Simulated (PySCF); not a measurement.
Compound: CH₆Cl₃NSi₂.
Structure used (GFN2-xTB), in Å, numbered top down from 1:
```xyz
13
CH6Cl3NSi2 angstrom
Si     2.387   -0.118   -0.386
N      0.645   -0.239   -0.408
Si    -0.453    0.351    0.764
C     -2.202    0.005    0.006
Cl    -2.419   -1.728   -0.307
Cl    -2.410    0.877   -1.522
Cl    -3.460    0.532    1.134
H      2.819   -0.603   -1.695
H      2.711    1.288   -0.157
H      2.924   -0.939    0.701
H      0.263   -0.865   -1.100
H     -0.358    1.799    0.908
H     -0.452   -0.359    2.043
```

Method: TDDFT PBE0/def2-SVPD, vertical, gas phase, core orbitals frozen in the response in PySCF 2.14.0, density-fitted response routines.

```csv
state,E (eV),E (kJ/mol),λ (nm),f,"main configurations (H = HOMO, L = LUMO)"
S1,5.75,554,215.8,0.0014,"H→L (82%), H→L+1 (15%)"
S2,6.14,592,202.1,0.010,"H→L+1 (53%), H-1→L (33%)"
S3,6.21,600,199.5,0.0053,"H-1→L (59%), H→L+1 (26%)"
S4,6.41,619,193.4,0.0001,H-2→L (88%)
S5,6.61,638,187.6,0.0021,"H→L+2 (50%), H→L+3 (24%), H→L+4 (14%)"
S6,6.72,648,184.6,0.0037,"H→L+3 (40%), H→L+2 (25%), H→L+4 (13%)"
S7,6.75,651,183.6,0.0023,"H-3→L (49%), H→L+2 (15%), H-1→L+2 (13%)"
S8,6.78,654,182.9,0.0032,"H-4→L (31%), H-1→L+1 (23%), H-1→L+3 (10%)"
```

Triplets, Tamm–Dancoff:

```json
{"state": "T1", "E (eV)": "5.52", "λ (nm)": "224.7", "main configurations (H = HOMO, L = LUMO)": "H→L (56%), H→L+1 (32%)"}
{"state": "T2", "E (eV)": "5.65", "λ (nm)": "219.3", "main configurations (H = HOMO, L = LUMO)": "H-1→L (78%), H→L+1 (10%)"}
{"state": "T3", "E (eV)": "5.84", "λ (nm)": "212.4", "main configurations (H = HOMO, L = LUMO)": "H-2→L (72%)"}
```

The lowest singlet lies at 5.75 eV (216 nm, ultraviolet) and is very weak; its leading configuration is HOMO→LUMO (82%). The most intense listed level is S2 at 6.14 eV (202 nm, f = 0.010), 0.39 eV above S1. Löwdin shares by element: HOMO nitrogen 55%, silicon 20%, hydrogen 7% or more (atoms not listed hold the other 18%); LUMO chlorine 59%, carbon 19% (atoms not listed hold the other 22%). Orbital energies (eV): HOMO-3 -9.18, HOMO-2 -8.82, HOMO-1 -8.54, HOMO -7.81, LUMO -0.91, LUMO+1 -0.43, LUMO+2 -0.10. The oscillator strengths of these states sum to 0.028; summed over the whole spectrum of an exact calculation they would give the number of electrons, 98 (Thomas–Reiche–Kuhn). Weighted by f, the mean energy of these states is 6.37 eV. Singlets were solved by full linear response, triplets in the Tamm–Dancoff approximation.

Time: 88 s of wall time (with the writing of density and orbital grids); peak memory 0.88 GiB. Hardware: an Arm Neoverse N1 with one thread, shared host with 64 logical CPUs at a one-minute load of 58.

One conformer stands for the species.
